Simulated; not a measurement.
Reactions of CH9NOSi2 (`C[SiH2]N[SiH2]O`).

Gas-phase electronic energies from the program, PBE0-D4/def2-TZVP geometries. CCSD(T)/CBS adds triple-zeta CCSD(T) − MP2 to the extrapolated MP2 energy (def2 sets, frozen cores). This one scheme is used for every species. No spin–orbit coupling; open shells (•) take unrestricted orbitals. For Ge outer-core shells are correlated without core-valence functions, which leaves a few kJ/mol of doubt a bond. Scalar relativity is left out up to krypton. One conformer a species, not always the lowest.

Order these by ΔE at CCSD(T)/CBS, lowest first. (An estimate is asked.)
A. `C[SiH2]N[SiH2]O` → `[NH][SiH2]O`• + `C[SiH2]`•
B. `C[SiH2]N[SiH2]O` → `CN[SiH2]O` + `[SiH2]`
C. `C[SiH2]N[SiH2]O` + NH₃ → `N[SiH2]N[SiH2]O` + CH₄
D. `C[SiH2]N[SiH2]O` + `C=C[SiH2]O` → `C=C[SiH](O)[SiH2]O` + `C[SiH2]N`
E. `C[SiH2]N[SiH2]O` + `[OH][Ge][SH]` → `C[S][Ge][OH]` + `O[SiH2]N[SiH3]`
F. `C[SiH2]N[SiH2]O` → `[CH2]` (triplet) + `O[SiH2]N[SiH3]`
G. `C[SiH2]N[SiH2]O` + `O[SiH]1C=C1` → `O[SiH2]O[SiH]1C=C1` + `C[SiH2]N`
H. `C[SiH2]N[SiH2]O` → `CO[SiH2]N[SiH3]`

C (-15.4 kcal/mol), G (-10.5 kcal/mol), E (+14.0 kcal/mol), D (+23.1 kcal/mol), H (+25.3 kcal/mol), B (+90.6 kcal/mol), F (+115.2 kcal/mol), A (+118.2 kcal/mol).

Largest T1 diagnostic: 0.015, for `[OH][Ge][SH]`.

Wall times of runs on species here: PBE0-D4/def2-TZVP vibrational analysis (13 runs), 0.9 s to 4 min each. They ran on 2 to 4 threads of various AMD EPYC, Arm Neoverse and Intel Xeon processors (where recorded). Some shared hosts; development build.
